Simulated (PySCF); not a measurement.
A series of related molecules.

All values: CAM-B3LYP/def2-SVPD (PySCF) at GFN2-xTB geometries, gas phase, one conformer each. Core orbitals are frozen in the response; Δα² is half the sum of the squared differences of the principal polarisabilities.

Problem. Rank by HOMO–LUMO gap, highest first.
A. `C#CC[P@@](=O)(O)C#C`
B. `C(/C)=C\[P@](=O)(C#C)O`
C. `O=[P@@](C#C)(O)C(=C)C`
D. `CC#C[P@@](=O)(O)CC`

Solution. D (10.26 eV), A (10.01 eV), C (9.66 eV), B (9.54 eV).

Problem. Rank by polarisability anisotropy Δα, lowest first.
A. `[CH3:1][C:2]#[C:3][P@@:4](=[O:5])([OH:6])[CH2:7][CH3:8]` with C3–P4–O6–H -111°, C3–P4–C7–C8 66°
B. `[CH:1]#[C:2][CH2:3][P@@:4](=[O:5])([OH:6])[C:7]#[CH:8]` with C2–C3–P4–O5 -173°, C3–P4–O6–H 51°
C. `[CH:1]#[C:2][P@:3](=[O:4])([OH:5])/[CH:6]=[CH:7]/[CH3:8]` with C2–P3–O5–H 113°, C2–P3–C6–C7 -123°
D. `[CH:1]#[C:2][P@:3](=[O:4])([OH:5])[CH2:6][CH3:7]` with C2–P3–O5–H 114°, C2–P3–C6–C7 55°

Solution. D (3.24 Å³), B (3.77 Å³), A (5.49 Å³), C (5.79 Å³).

All values together:

```json
{"SMILES": "C#C[P@](=O)(O)CC", "change": "parent", "formula": "C4H7O2P", "μ (D)": "3.21", "HOMO (eV)": "-9.69", "LUMO (eV)": "0.64", "α (Å³)": "10.92", "Δα (Å³)": "3.24", "electrons": "62", "α per electron (Å³)": "0.176"}
{"SMILES": "C#C[P@](=O)(O)C(=C)C", "change": "C2H5 replaced by isopropenyl", "formula": "C5H7O2P", "μ (D)": "2.89", "HOMO (eV)": "-9.45", "LUMO (eV)": "0.21", "α (Å³)": "12.61", "Δα (Å³)": "5.29", "electrons": "68", "α per electron (Å³)": "0.185"}
{"SMILES": "CC#C[P@@](=O)(O)CC", "change": "ethynyl replaced by propynyl", "formula": "C5H9O2P", "μ (D)": "3.73", "HOMO (eV)": "-9.33", "LUMO (eV)": "0.94", "α (Å³)": "13.12", "Δα (Å³)": "5.49", "electrons": "70", "α per electron (Å³)": "0.187"}
{"SMILES": "C#C[P@](=O)(O)/C=C/C", "change": "C2H5 replaced by propenyl", "formula": "C5H7O2P", "μ (D)": "2.94", "HOMO (eV)": "-9.42", "LUMO (eV)": "0.12", "α (Å³)": "12.97", "Δα (Å³)": "5.79", "electrons": "68", "α per electron (Å³)": "0.191"}
{"SMILES": "C#CC[P@@](=O)(O)C#C", "change": "C2H5 replaced by propargyl", "formula": "C5H5O2P", "μ (D)": "5.30", "HOMO (eV)": "-9.52", "LUMO (eV)": "0.49", "α (Å³)": "12.06", "Δα (Å³)": "3.77", "electrons": "66", "α per electron (Å³)": "0.183"}
```

Conformers: `[CH:1]#[C:2][P@:3](=[O:4])([OH:5])[CH2:6][CH3:7]` with C2–P3–O5–H 114°, C2–P3–C6–C7 55°; `[CH:1]#[C:2][P@:3](=[O:4])([OH:5])[C:6](=[CH2:7])[CH3:8]` with C2–P3–O5–H 110°, C2–P3–C6–C7 -3°; `[CH3:1][C:2]#[C:3][P@@:4](=[O:5])([OH:6])[CH2:7][CH3:8]` with C3–P4–O6–H -111°, C3–P4–C7–C8 66°; `[CH:1]#[C:2][P@:3](=[O:4])([OH:5])/[CH:6]=[CH:7]/[CH3:8]` with C2–P3–O5–H 113°, C2–P3–C6–C7 -123°; `[CH:1]#[C:2][CH2:3][P@@:4](=[O:5])([OH:6])[C:7]#[CH:8]` with C2–C3–P4–O5 -173°, C3–P4–O6–H 51°.

Problem. Give the shifts from the parent, `C#C[P@](=O)(O)CC`.

Solution. 
| SMILES | change in μ (D) | change in HOMO (eV) | change in LUMO (eV) | change in mean α (Å³) |
| --- | --- | --- | --- | --- |
| C#C[P@](=O)(O)C(=C)C | -0.32 | +0.24 | -0.43 | +1.69 |
| CC#C[P@@](=O)(O)CC | +0.52 | +0.36 | +0.30 | +2.20 |
| C#C[P@](=O)(O)/C=C/C | -0.27 | +0.27 | -0.52 | +2.05 |
| C#CC[P@@](=O)(O)C#C | +2.09 | +0.17 | -0.15 | +1.14 |

Time and hardware: 5 timed runs behind this (TDDFT CAM-B3LYP/def2-SVPD; inputs of 13 to 17 atoms) took 27 s to 2 min of wall time each (median 58 s), on one thread of Arm Neoverse V1 or Intel Xeon Platinum 8488C (where recorded). Some hosts were shared with other jobs.
